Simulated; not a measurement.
Ideal-gas functions of Cl$_{2}$FH$_{2}$NSn, SMILES `[NH2][Sn]([F])([Cl])[Cl]` at 600 K and 1 bar, from a frequency run at PBE0-D4/def2-TZVP.

Molar mass 224.64 g/mol, point group Cs (symmetry number 1), electronic degeneracy 1, moments of inertia 239.107, 349.765, 406.782 u Å². Harmonic wavenumbers (cm⁻¹, unscaled): 39, 99, 141, 148, 166, 176, 378, 403, 546, 644, 677, 886, 1562, 3542, 3641.

Use S(trans) = R[1.5 ln M + 2.5 ln T − 1.1517]; rotational temperatures θ = 24.2544 K / I; S(rot) = R[ln(√π/σ · √(T³/θAθBθC)) + 1.5]; for each mode x = 1.438777 ν̃/T, S = R[x/(eˣ − 1) − ln(1 − e⁻ˣ)] and H = RT x/(eˣ − 1); 1 cm⁻¹ = 0.0119627 kJ/mol; R = 8.31446 J/(mol·K).

By hand: the entropy, in J/(mol·K).

Translation 190.9. Rotation: θ = 0.1014, 0.0693, 0.0596 K, giving 129.3. Vibration, mode by mode: 28.02, 20.29, 17.37, 16.97, 16.03, 15.55, 9.41, 8.91, 6.64, 5.48, 5.14, 3.45, 0.95, 0.02, 0.01, in all 154.3. Electronic 0.0. Sum 474.5 J/(mol·K).

By hand: H − E and G − E in kJ/mol, counted from the electronic energy.

Zero-point energy ½ × 13048 × 0.0119627 = 78.0; thermal vibration 40.0; translation, rotation and pV give 4 RT = 20.0. H − E = 138.0 kJ/mol, and G − E = 138.0 − 600 × 474.5/1000 = -146.7 kJ/mol.

Vibration gives 33 % of the entropy, 82.7 J/(mol·K) of it from the modes under 150 cm⁻¹: soft modes count most, and the harmonic formula is weakest for them. The sum counts one conformer and one mirror image; others add a mixing term.

Wall times of runs on this molecule (7 atoms): PBE0-D4/def2-TZVP vibrational analysis, 2.1 min; PBE0-D4/def2-TZVP relaxation, 2.3 min. They ran on 4 threads of Arm Neoverse V1. The hosts were shared with other jobs. The program was a development build.
